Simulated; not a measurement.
Initial-state core-level shifts of the astatine ion At2+ when its valence configuration changes from [Hg] 6p3. Calculated with a radial shooting solver on a logarithmic mesh with Libxc functionals: scalar-relativistic Kohn-Sham, SCAN, spin-unpolarised, spherical densities, finite nucleus; meta-GGA in the generalised Kohn-Sham scheme; Fermi nuclear charge, rms radius 5.5391 fm. Shifts are changes of the shell-averaged eigenvalues in eV (positive: less bound); the change of the density at the nucleus, which sets a Mossbauer isomer shift, is in e/bohr^3, on a base of 3.805e+06.

| valence | 2s | 3p | 4s | 4p | density at nucleus |
|---|---|---|---|---|---|
| [Xe] 4f14 5d9 6s2 6p4 | -7.586 | -7.391 | -7.184 | -7.162 | +121.8 |
| [Xe] 4f12 5d10 6s2 6p5 | -51.701 | -56.311 | -47.830 | -45.963 | +821.4 |
| [Xe] 4f14 5d10 6p5 | -3.493 | -3.531 | -3.553 | -3.548 | -1006.0 |
| [Xe] 4f11.5 5d10 6s2 6p5.5 | -65.135 | -70.916 | -60.069 | -57.709 | +1038.6 |
| [Xe] 4f14 5d10 6s1 6p4 | -1.772 | -1.787 | -1.795 | -1.792 | -486.7 |
| [Xe] 4f13 5d10 6s2 6p4 | -25.437 | -27.726 | -23.681 | -22.767 | +399.8 |
| [Xe] 4f14 5d9.5 6s2 6p3.5 | -3.782 | -3.688 | -3.588 | -3.578 | +58.6 |

Cost: 8 timed runs behind this took 0.13 to 0.15 s of wall time each (median 0.15 s), on one thread (processor not recorded).
